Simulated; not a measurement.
The numbers below are computed, except where a source is named.
Species: Md61+. Configuration: [Kr] 4d4. Level of theory: non-relativistic Kohn-Sham, LDA (Slater exchange, Perdew-Wang correlation), spin-unpolarised, spherical densities, point nucleus; relativity is left out, which matters for an element this heavy (a radial shooting solver on a logarithmic mesh with Libxc functionals).

Radial electron density D(r) = 4 pi r^2 rho(r):

r (bohr)   D(r) (e/bohr)
0.0007122          4.117
0.000803           5.138
0.0009054          6.398
0.001013           7.833
0.001142           9.702
0.001287           11.98
0.001452           14.73
0.001637           18.04
0.001845           21.99
0.002081           26.65
0.002346           32.12
0.002645           38.45
0.002982           45.67
0.003336           53.22
0.003761           62.12
0.00424            71.75
0.004781           81.88
0.00539            92.20
0.006078           102.3
0.006853           111.7
0.007726           119.8
0.008711           126.2
0.009822           130.2
0.01107            131.9
0.01239            131.3
0.01397            129.0
0.01575            125.9
0.01775            123.7
0.02002            123.7
0.02257            127.6
0.02545            136.0
0.02869            148.5
0.03235            163.1
0.03648            176.8
0.0408             185.8
0.046              188.5
0.05186            183.7
0.05848            173.4
0.06593            162.6
0.07434            156.6
0.08382            158.6
0.0945             166.7
0.1066             173.7
0.1201             171.0
0.1355             153.6
0.1515             126.5
0.1708             95.53
0.1926             73.52
0.2172             65.28
0.2448             65.99
0.2761             65.58
0.3113             57.03
0.3509             41.10
0.3957             23.92
0.4461             11.02
0.499              4.261
0.5626             1.179
0.6344            0.2414
0.7153           0.03539
0.8064          0.003582
0.9093         0.0002398

D(r) has 4 maxima, at r = 0.0113, 0.0453, 0.111, 0.259 bohr, and minima at 0.0188, 0.0768, 0.224 bohr, inside which lie 1.88, 11.47, 29.57 electrons.

Cost: the run behind this took 0.07 s on one thread (processor not recorded).
